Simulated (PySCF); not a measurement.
# How methods differ on the ionisation energy of Md⁹²⁺

Md⁹²⁺ [He] 2s2 2p5 [2p1/2^2 2p3/2^3, M_J = 3/2] → Md⁹³⁺ [He] 2s2 2p4 [2p1/2^2 2p3/2^2, M_J = 2], as a difference of total energies. Computed with PySCF 2.14 in an even-tempered Gaussian basis (16 s from 98 bohr⁻², ratio 2.4; 14 p from 130 bohr⁻², ratio 2.4; 5 d from 430 bohr⁻², ratio 2.6; 4 f from 640 bohr⁻², ratio 2.6), with the two-component X2C-1e Hamiltonian. Correlated levels: nothing frozen; the 26 highest virtual spinors dropped. "Screened" scales the spin-orbit matrix elements by Boettger's factors to mimic the two-electron term; Breit and QED terms are absent.

| method | ionisation energy (eV) |
| --- | --- |
| GHF (spin-free) | 33088.9 |
| GMP2 (spin-free) | 33090.9 |
| GHF (screened spin-orbit) | 31532.8 |
| GMP2 (screened spin-orbit) | 31534.6 |

For this ion Breit and QED terms and the two-electron picture change, all absent here, outweigh the correlation shift from GHF to GMP2.

The spin-free rows relax to the high-spin LS determinant and lack the spin-orbit shift.

The labels give the starting determinants; with spin-orbit coupling the two ends relaxed to ⟨J²⟩ = 3.75, ⟨L²⟩ = 2.12, ⟨S²⟩ = 0.87 and ⟨J²⟩ = 6.00, ⟨L²⟩ = 3.39, ⟨S²⟩ = 1.42.

For comparison: 31500 ± 400 eV (theoretical estimate listed by NIST; NIST Atomic Spectra Database, ionization energies).
